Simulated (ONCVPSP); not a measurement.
## PBEsol ONCV dataset for Ac, scalar-relativistic all-electron reference.

The input file (ONCVPSP 4.0.1):

```
# ATOM AND REFERENCE CONFIGURATION
# atsym  z   nc   nv     iexc    psfile
  Ac 89.00   14    2  -116133      upf
#
#   n    l    f
    1    0    2.00
    2    0    2.00
    2    1    6.00
    3    0    2.00
    3    1    6.00
    3    2   10.00
    4    0    2.00
    4    1    6.00
    4    2   10.00
    4    3   14.00
    5    0    2.00
    5    1    6.00
    5    2   10.00
    6    0    2.00
    6    1    6.00
    6    2    1.00
#
# PSEUDOPOTENTIAL AND OPTIMIZATION
# lmax
    3
#
#   l,   rc,      ep,       ncon, nbas, qcut
    0    3.55    0.33    5    9    2.30
    1    2.90    0.00    4    8    4.90
    2    4.00    0.00    3    8    3.50
    3    4.20    0.13    4    8    2.40
#
# LOCAL POTENTIAL
# lloc, lpopt,  rc(5),   dvloc0
    4    1    2.15    6.00
#
# VANDERBILT-KLEINMAN-BYLANDER PROJECTORs
# l, nproj, debl
    0    1    1.90
    1    2    0.80
    2    2    2.10
    3    2    2.70
#
# MODEL CORE CHARGE
# icmod, fcfact, rcfact
    3    4.25    1.30
#
# LOG DERIVATIVE ANALYSIS
# epsh1, epsh2, depsh
   -3.00    5.00    0.02
#
# OUTPUT GRID
# rlmax, drl
    6.00    0.01
#
# TEST CONFIGURATIONS
# ncnf
    4
# nvcnf
#   n    l    f
    3
    6    1    6.00
    6    2    1.00
    7    0    2.00
#
    3
    6    1    6.00
    6    2    1.00
    7    0    1.00
#
    2
    6    1    6.00
    6    2    0.00
#
    3
    6    1    6.00
    6    2    1.00
    5    3    1.00
#
```

Command:

```bash
oncvpsp.x < Ac.dat > Ac.out
```

Resulting log (shortened: citation, most of the input echo, consistency checks and plot data are left out):

```
[... start of the log left out ...]
    4    0    2.00    -4.5465021E+01
    4    1    6.00    -3.4790542E+01
    4    2   10.00    -2.3581193E+01
    4    3   14.00    -1.1518555E+01
    5    0    2.00    -1.0120075E+01
    5    1    6.00    -6.8969860E+00
    5    2   10.00    -3.4063055E+00
    6    0    2.00    -1.9532566E+00
    6    1    6.00    -1.1950648E+00
    6    2    1.00    -4.8996283E-01

Reference configufation results
  iterations    23
  all-electron total energy (Ha)   -2.56967988D+04

Begin loop to  construct optimized pseudo wave functions
and semi-local pseudopoentials for all angular momenta

WARNING wellstate: moderately localized bound state found for n= 7 l=  0
WARNING scattering state with energy  0.05000000
WARNING will be used for the first projector

   Wellstate for l =  0  n =  8
     eigenvalue =   0.0500
     asymptotic potential =   0.5500
     half-point radius =  5.8208

Calculating optimized projector #   1

 for l=   0

    Fraction of norm inside rc  0.246190
    Optimizing pswf for qcut=   2.30 a_B^-1,  ecut=   2.64 Ha
    Residual kinetic energy error=  1.65D-04 Ha
 ERROR pspot:  first pseudo wave function has node,          program will stop
 ERROR pspot: try changing psp parameters for this l
```

The run stopped because the optimised pseudo-wave of the first projector has a node, so the radial equation cannot be inverted for a potential.

The run took about 0.58 s on one core of a shared server CPU.
